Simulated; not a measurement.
Reactions of CH7NO3Si (`CO[Si](N)(O)O`).

Calculated with an electronic-structure code (gas phase, PBE0-D4/def2-TZVP geometries, no zero-point term in ΔE). CCSD(T)/CBS adds triple-zeta CCSD(T) − MP2 to the extrapolated MP2 energy (def2 sets, frozen cores). This one scheme is used for every species, atoms too. Functionals use def2-TZVPP. B3LYP here is the variant with VWN-RPA as its local correlation; programs differ in this. Open shells (•) are unrestricted, without spin–orbit coupling. Spin–orbit coupling would lower the free atoms: a little for C, O, Si. Elements past krypton have def2 core potentials. For Te outer-core shells are correlated without core-valence functions, so the limit isn't a true one: a few kJ/mol of doubt a bond, and 10 to 20 or more in all where bonds break to atoms. One conformer a species, not always the lowest.

| reaction | PBE0-D4 (kJ/mol) | B3LYP-D4 (kJ/mol) | r2SCAN-D4 (kJ/mol) | B2PLYP (kJ/mol) |
| --- | --- | --- | --- | --- |
| `CO[Si](N)(O)O` + H₂ → `CO[SiH](O)O` + NH₃ | 49 | 52 | 56 | 47 |
| `CO[Si](N)(O)O` → C• + 7 H• + N• + 3 O• + Si• | 5123 | 5154 | 5159 | 5109 |
| `CO[Si](N)(O)O` + H₂ → `N[SiH](O)O` + CH₃OH | 97 | 104 | 107 | 98 |
| `CO[Si](N)(O)O` + H₂ → `CO[SiH](N)O` + H₂O | 97 | 102 | 108 | 100 |
| `CO[Si](N)(O)O` + CH₄ → `CO[Si](C)(N)O` + H₂O | 114 | 122 | 123 | 126 |
| `CO[Si](N)(O)O` + H₂Te → `N[Si](O)(O)[TeH]` + CH₃OH | 46 | 58 | 56 | 61 |
| `CO[Si](N)(O)O` + `CC` → `CC[Si](O)(O)OC` + NH₃ | 68 | 72 | 72 | 77 |
| `CO[Si](N)(O)O` + NH₃ → `N[Si](N)(O)O` + CH₃OH | 46 | 51 | 51 | 50 |
| `CO[Si](N)(O)O` + `O[SiH3]` → `CO[Si](O)(O)O[SiH3]` + NH₃ | -64 | -70 | -67 | -67 |
| `CO[Si](N)(O)O` + `CN[Si](N)(F)F` → `CN([Si](N)(O)O)[Si](N)(F)F` + CH₃OH | 47 | 51 | 51 | 59 |

Task: Give the CCSD(T)/CBS values in the same order. (Best estimate.)

Result: the program gave: 52, 5189, 102, 100, 118, 54, 71, 50, -69, 51 kJ/mol.

Largest T1 diagnostic: 0.012, for Si•.

Wall-clock times of runs on species here (2 to 19 atoms): PBE0-D4/def2-TZVPP single point (19 runs), 0.05 to 5.5 s each on 2 to 4 threads, plus one NVIDIA H100 GPU for 5 of the runs; PBE0-D4/def2-TZVP vibrational analysis (13 runs), 0.15 s to 3.4 min each on 2 to 4 threads. They ran on AMD EPYC 7R13 or Arm Neoverse V1 (where recorded). Some hosts and some GPUs were shared, so the times are rough. The program was a development build.
